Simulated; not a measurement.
Values are calculated unless marked as measured or tabulated.
Species: neutral neptunium. Configuration: [Rn] 5f4 6d1 7s2. Level of theory: Dirac Kohn-Sham, PBEsol, spin-unpolarised, spherical densities, finite nucleus; open shells fill j = l - 1/2 first; Fermi nuclear charge, rms radius 5.7436 fm (a radial shooting solver on a logarithmic mesh with Libxc functionals).

Unscreened Slater integrals over Kohn-Sham orbitals (cm^-1). Large and small components are both included. Empty in this configuration: 5f7/2.

| integral | value |
|---|---|
| F0(6d3/2,6d3/2) | 63786 |
| F2(6d3/2,6d3/2) | 32188 |
| F0(6d3/2,7s1/2) | 54403 |
| G2(6d3/2,7s1/2) | 21186 |
| F0(6d3/2,5f5/2) | 80790 |
| F2(6d3/2,5f5/2) | 25985 |
| G1(6d3/2,5f5/2) | 17401 |
| G3(6d3/2,5f5/2) | 12187 |
| F0(6d3/2,6p3/2) | 77358 |
| F2(6d3/2,6p3/2) | 34880 |
| G1(6d3/2,6p3/2) | 38333 |
| G3(6d3/2,6p3/2) | 23654 |
| F0(6d3/2,5f7/2) | 80321 |
| F2(6d3/2,5f7/2) | 26549 |
| G3(6d3/2,5f7/2) | 12954 |
| G5(6d3/2,5f7/2) | 9462.4 |
| F0(7s1/2,7s1/2) | 49438 |
| F0(7s1/2,5f5/2) | 62459 |
| G3(7s1/2,5f5/2) | 4122.8 |
| F0(7s1/2,6p3/2) | 60814 |
| G1(7s1/2,6p3/2) | 6754.0 |
| F0(7s1/2,5f7/2) | 62240 |
| G3(7s1/2,5f7/2) | 4485.9 |
| F0(5f5/2,5f5/2) | 144130 |
| F2(5f5/2,5f5/2) | 70018 |
| F4(5f5/2,5f5/2) | 45152 |
| F0(5f5/2,6p3/2) | 118190 |
| F2(5f5/2,6p3/2) | 52728 |
| G2(5f5/2,6p3/2) | 36403 |
| G4(5f5/2,6p3/2) | 26479 |
| F0(5f5/2,5f7/2) | 141700 |
| F2(5f5/2,5f7/2) | 68632 |
| F4(5f5/2,5f7/2) | 44199 |
| G2(5f5/2,5f7/2) | 68555 |
| G4(5f5/2,5f7/2) | 44160 |
| G6(5f5/2,5f7/2) | 32202 |
| F0(6p3/2,6p3/2) | 106340 |
| F2(6p3/2,6p3/2) | 57917 |
| F0(6p3/2,5f7/2) | 116890 |
| F2(6p3/2,5f7/2) | 52803 |
| G2(6p3/2,5f7/2) | 37430 |
| G4(6p3/2,5f7/2) | 27061 |
| F0(5f7/2,5f7/2) | 139370 |
| F2(5f7/2,5f7/2) | 67355 |
| F4(5f7/2,5f7/2) | 43331 |
| F6(5f7/2,5f7/2) | 31580 |

Run time: the calculation behind this took 0.28 s (wall time) on one thread (processor not recorded).
